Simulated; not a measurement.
One change: `CB(C)O[SiH3]` becomes `CB(C)C=S`.

PBE0-D4/def2-TZVP geometries, multiplicity 1. Each molecule was computed in one conformer, which needn't be the lowest.

```json
{"property": "HOMO–LUMO gap (PBE/def2-TZVPP) / eV", "`CB(C)O[SiH3]`": "5.91"}
{"property": "size of the dipole moment (PBE/def2-TZVPP) / D", "`CB(C)O[SiH3]`": "0.62"}
{"property": "HOMO energy (PBE0/def2-TZVPP) / eV", "`CB(C)O[SiH3]`": "-8.10"}
{"property": "size of the dipole moment (ωB97M-V/def2-TZVPP) / D", "`CB(C)O[SiH3]`": "0.66"}
{"property": "LUMO energy (B3LYP/def2-TZVPP) / eV", "`CB(C)O[SiH3]`": "0.01"}
{"property": "HOMO energy (B3LYP/def2-TZVPP) / eV", "`CB(C)O[SiH3]`": "-7.89"}
```

Problem. What does the change do to each property? (Best estimate.)

Solution. The program gave:
```json
{"property": "HOMO–LUMO gap (PBE/def2-TZVPP) / eV", "`CB(C)C=S`": "1.98", "shift": "-3.93"}
{"property": "size of the dipole moment (PBE/def2-TZVPP) / D", "`CB(C)C=S`": "2.07", "shift": "1.45"}
{"property": "HOMO energy (PBE0/def2-TZVPP) / eV", "`CB(C)C=S`": "-6.32", "shift": "1.78"}
{"property": "size of the dipole moment (ωB97M-V/def2-TZVPP) / D", "`CB(C)C=S`": "2.13", "shift": "1.47"}
{"property": "LUMO energy (B3LYP/def2-TZVPP) / eV", "`CB(C)C=S`": "-2.42", "shift": "-2.43"}
{"property": "HOMO energy (B3LYP/def2-TZVPP) / eV", "`CB(C)C=S`": "-6.11", "shift": "1.78"}
```

With PBE0 the HOMO rises by 1.78 eV and the LUMO falls by 2.48 eV, so the gap narrows by about 4.26 eV. PBE moves the HOMO by 1.54 eV and ωB97M-V by 1.91 eV. Dipoles are sizes alone; their direction can turn.

B3LYP here is the variant with VWN-RPA as its local correlation; programs differ in this.

Positive LUMOs are unbound, so they and the gaps depend on the basis.

Wall-clock times of runs on species here (12 to 14 atoms): PBE0-D4/def2-TZVPP single point (2 runs), 3.1 to 6 s each; B97M-V/def2-TZVPP single point, 18 s; wB97M-V/def2-TZVPP single point (2 runs), 12 to 23 s each; PBE0-D4/def2-TZVP relaxation (2 runs), 3.9 to 5 min each; PBE0-D4/def2-TZVP vibrational analysis, 5.7 min. They ran on 4 threads of Arm Neoverse V1 (where recorded). Some hosts were shared, so the times are rough. The program was a development build.
